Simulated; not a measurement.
Results of a calculation; reference values are marked as such.
Exchange energies: the exact (Fock) value of the Kohn-Sham orbitals and density-functional approximations, in hartree. Species: Rf4+ [Rn] 5f14; Ca2+ [Ar]; Ag [Kr] 4d10 5s1. Code: a radial shooting solver on a logarithmic mesh with Libxc functionals. Model: non-relativistic Kohn-Sham, PBE, spin-polarised, spherical densities, point nucleus. Every spin shell is full or empty, so the densities are truly spherical. Functionals are evaluated on that one density, not self-consistently.

functional,Rf4+,Ca2+,Ag
exact,-527.127,-34.9360,-143.872
LDA,-509.42,-32.337,-136.78
B88,-527.47,-34.923,-143.98
RPBE,-525.97,-34.905,-143.61
PW91,-527.38,-34.886,-143.93
G96,-529.73,-34.970,-144.42
APBE,-528.21,-35.111,-144.41
TPSS,-524.63,-34.982,-143.56
revTPSS,-522.55,-34.735,-142.63
SCAN,-527.10,-35.039,-144.18
TASK,-518.62,-33.924,-140.63

Run times: 3 timed runs behind this took 0.09 to 0.22 s of wall time each, on one thread (processor not recorded).
